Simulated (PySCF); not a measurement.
Isomers of C8H8O2, mass 136.052 u with the commonest isotopes. Computed with PBE0/pcSseg-1 in PySCF (dipole) on a GFN2-xTB geometry, gas phase. One conformer each, none proved a minimum here; rigid rotors.

Question: Order these by radius of gyration √(Σ m r²/M), largest first.
A. `[CH:1]#[C:2]/[CH:3]=[CH:4]/[C:5](=[O:6])[C:7](=[CH2:8])[O:9][CH3:10]` with C3–C4–C5–O6 0°, C4–C5–C7–C8 180°, C5–C7–O9–C10 180°
B. `[cH:1]1[cH:2][cH:3][c:4]2[c:5]([cH:6]1)[O:7][CH2:8][CH2:9][O:10]2` with C4–C5–O7–C8 -15°, C5–O7–C8–C9 45°, O7–C8–C9–O10 -63°, C8–C9–O10–C4 45°
C. `[O:1]=[C:2]1[CH:3]=[C:4]([CH:5]2[CH2:6][CH2:7]2)[C:8](=[O:9])[CH2:10]1` with C3–C4–C5–C6 35°
D. `[CH3:1][O:2][c:3]1[cH:4][cH:5][c:6]([CH:7]=[O:8])[cH:9][cH:10]1` with C1–O2–C3–C4 0°, C5–C6–C7–O8 0°
E. `[CH3:1][O:2][C:3](=[O:4])[c:5]1[cH:6][cH:7][cH:8][cH:9][cH:10]1` with C1–O2–C3–O4 0°, O2–C3–C5–C6 180°

Answer: A (2.639 Å), D (2.453 Å), E (2.323 Å), C (2.273 Å), B (2.047 Å).

Question: Order these by rotational constant A, largest first.
A. `[cH:1]1[cH:2][cH:3][c:4]2[c:5]([cH:6]1)[O:7][CH2:8][CH2:9][O:10]2` with C4–C5–O7–C8 -15°, C5–O7–C8–C9 45°, O7–C8–C9–O10 -63°, C8–C9–O10–C4 45°
B. `[CH2:1]=[C:2]=[C:3]([C:4]#[C:5][CH2:6][CH3:7])[C:8](=[O:9])[OH:10]` with C2–C3–C8–O9 0°, C3–C8–O10–H 180°
C. `[O:1]=[C:2]1[CH:3]=[C:4]([CH:5]2[CH2:6][CH2:7]2)[C:8](=[O:9])[CH2:10]1` with C3–C4–C5–C6 35°
D. `[CH3:1][O:2][C:3](=[O:4])[c:5]1[cH:6][cH:7][cH:8][cH:9][cH:10]1` with C1–O2–C3–O4 0°, O2–C3–C5–C6 180°
E. `[CH:1]#[C:2]/[CH:3]=[CH:4]/[C:5](=[O:6])[C:7](=[CH2:8])[O:9][CH3:10]` with C3–C4–C5–O6 0°, C4–C5–C7–C8 180°, C5–C7–O9–C10 180°
F. `[CH2:1]=[C:2]=[C:3]([C:4]#[C:5][CH3:6])[CH2:7][C:8](=[O:9])[OH:10]` with C2–C3–C7–C8 107°, C3–C7–C8–O9 -88°, C7–C8–O10–H -176°
G. `[CH3:1][O:2][c:3]1[cH:4][cH:5][c:6]([CH:7]=[O:8])[cH:9][cH:10]1` with C1–O2–C3–C4 0°, C5–C6–C7–O8 0°

Answer: G (4207 MHz), D (3558 MHz), A (2941 MHz), E (2634 MHz), C (2228 MHz), B (2040 MHz), F (1317 MHz).

Question: Order these by out-of-plane moment Σ m c² = (Ia + Ib − Ic)/2, largest first.
A. `[O:1]=[C:2]1[CH:3]=[C:4]([CH:5]2[CH2:6][CH2:7]2)[C:8](=[O:9])[CH2:10]1` with C3–C4–C5–C6 35°
B. `[cH:1]1[cH:2][cH:3][c:4]2[c:5]([cH:6]1)[O:7][CH2:8][CH2:9][O:10]2` with C4–C5–O7–C8 -15°, C5–O7–C8–C9 45°, O7–C8–C9–O10 -63°, C8–C9–O10–C4 45° (1,4-benzodioxane)
C. `[CH:1]#[C:2]/[CH:3]=[CH:4]/[C:5](=[O:6])[C:7](=[CH2:8])[O:9][CH3:10]` with C3–C4–C5–O6 0°, C4–C5–C7–C8 180°, C5–C7–O9–C10 180°
D. `[CH2:1]=[C:2]=[C:3]([C:4]#[C:5][CH2:6][CH3:7])[C:8](=[O:9])[OH:10]` with C2–C3–C8–O9 0°, C3–C8–O10–H 180°
E. `[CH2:1]=[C:2]=[C:3]([C:4]#[C:5][CH3:6])[CH2:7][C:8](=[O:9])[OH:10]` with C2–C3–C7–C8 107°, C3–C7–C8–O9 -88°, C7–C8–O10–H -176°

Answer: E (37.14 u·Å²), A (21.18 u·Å²), B (7.53 u·Å²), D (4.84 u·Å²), C (1.61 u·Å²).

```csv
SMILES,point group,Ia (u·Å²),Ib (u·Å²),Ic (u·Å²),κ,μa (D),μb (D),μc (D)
c1ccc2c(c1)OCCO2,C2,171.83,405.98,562.75,-0.66,1.54,0.00,0.00
C#C/C=C/C(=O)C(=C)OC,Cs,191.84,757.02,945.65,-0.87,1.21,3.09,0.00
C=C=C(C#CCC)C(=O)O,Cs,247.70,687.86,925.88,-0.75,1.88,0.93,0.00
COC(=O)c1ccccc1,Cs,142.06,593.71,732.59,-0.89,0.57,1.85,0.00
COc1ccc(C=O)cc1,Cs,120.13,699.87,816.78,-0.94,4.08,0.41,0.01
O=C1C=C(C2CC2)C(=O)C1,Cs,226.82,496.98,681.43,-0.63,2.91,0.72,0.00
C=C=C(C#CC)CC(=O)O,C1,383.61,469.24,778.57,0.28,1.96,0.35,0.67
```

Time and hardware: 7 timed runs behind this (PBE0/pcSseg-1 NMR shielding; inputs of 18 atoms) needed 30 to 46 s of wall time each (median 37 s), on one thread of Arm Neoverse V2 (where recorded). Some hosts were shared with other jobs, which can slow a run.
